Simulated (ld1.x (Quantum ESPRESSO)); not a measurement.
## arsenic (As): what ld1.x (Quantum ESPRESSO) 7.5 does with a changed input

Command:

```bash
ld1.x < As.in > As.out
```

Input:

```
&input
   title='As', zed=33., rel=1, dft='PBE', iswitch=3,
   config='[Ar] 3d10 4s2 4p2',
   nld=3, rlderiv=1.25, eminld=-13.0, emaxld=5.0, deld=0.04
 /
 &inputp
   pseudotype=2, tm=.true., lloc=-2, rcloc=0.75,
   nlcc=.false.,
   file_pseudopw='As.UPF', file_wfcaegen='ae.wfc', file_wfcncgen='nc.wfc', file_beta='beta', file_chi='chi'
 /
3
4S  1  0   2.00   0.00  1.15  1.15  0.0
3P  2  1   6.00   0.00  15.0  15.0  0.0
3D  3  2  10.00   0.00  0.80  0.80  0.0
 &test
   configts(1)='3p6 3d10 4s2 4p2'
 /
```

Output (end):

```
     Etot =   -4520.944389 Ry,   -2260.472195 Ha,  -61510.581986 eV

     Ekin =    4608.048534 Ry,    2304.024267 Ha,   62695.694245 eV
     Encl =  -10874.869791 Ry,   -5437.434895 Ha, -147960.141122 eV
     Eh   =    1912.576711 Ry,     956.288355 Ha,   26021.931798 eV
     Exc  =    -166.699843 Ry,     -83.349921 Ha,   -2268.066907 eV

     normalization and overlap integrals

     s(1S/1S) =  1.000000  <r> =   0.0455  <r2> =    0.0028  r(max) =   0.0296
     s(2S/2S) =  1.000000  <r> =   0.2028  <r2> =    0.0485  r(max) =   0.1701
     s(2P/2P) =  1.000000  <r> =   0.1772  <r2> =    0.0385  r(max) =   0.1358
     s(3S/3S) =  1.000000  <r> =   0.5982  <r2> =    0.4125  r(max) =   0.5239
     s(3P/3P) =  1.000000  <r> =   0.6171  <r2> =    0.4475  r(max) =   0.5239
     s(3D/3D) =  1.000000  <r> =   0.6773  <r2> =    0.5797  r(max) =   0.4740
     s(4S/4S) =  1.000000  <r> =   1.8749  <r2> =    4.0210  r(max) =   1.5936
     s(4P/4P) =  1.000000  <r> =   2.3132  <r2> =    6.2065  r(max) =   1.8984

     ------------------------ End of All-electron run ------------------------

     --------------------- Generating NC pseudopotential ---------------------

      Generating local potential from pseudized AE potential:
      Matching radius rcloc =   0.7500
      Enforcing V''(0)=0 (lloc=-2)

      Local pseudo, rcloc= 0.743 Estimated cut-off energy=    56.43 Ry

      Wfc   4S  rcut= 1.137  Using Troullier-Martins method
     Message from routine find_coeff:
     giving up minimization, the error is still        NaN

      Wfc   3P  rcut=14.932  Using Troullier-Martins method

      Wfc   3D  rcut= 0.801  Using Troullier-Martins method

     0.00000         NaN     0.00000
     0.00000     0.00000   -12.83471

 %%%%%%%%%%%%%%%%%%%%%%%%%%%%%%%%%%%%%%%%%%%%%%%%%%%%%%%%%%%%%%%%%%%%%%%%%%%%%%
     Error in routine invmat (2):
     error in DGETRF
 %%%%%%%%%%%%%%%%%%%%%%%%%%%%%%%%%%%%%%%%%%%%%%%%%%%%%%%%%%%%%%%%%%%%%%%%%%%%%%

     stopping ...
```

**Question.** This input was made by a single change from one that runs to its end. What was changed?

**Answer.** The change: radius of 3P set to 15.0 bohr. The program stops during the generation: "invmat: error in DGETRF". Messages: giving up minimization, the error is still        NaN.

Run times: of two timed runs behind this (1 unconverged or failed), the shorter lasted 0.22 s of wall time and the longer 3.9 s, on one thread (processor not recorded).
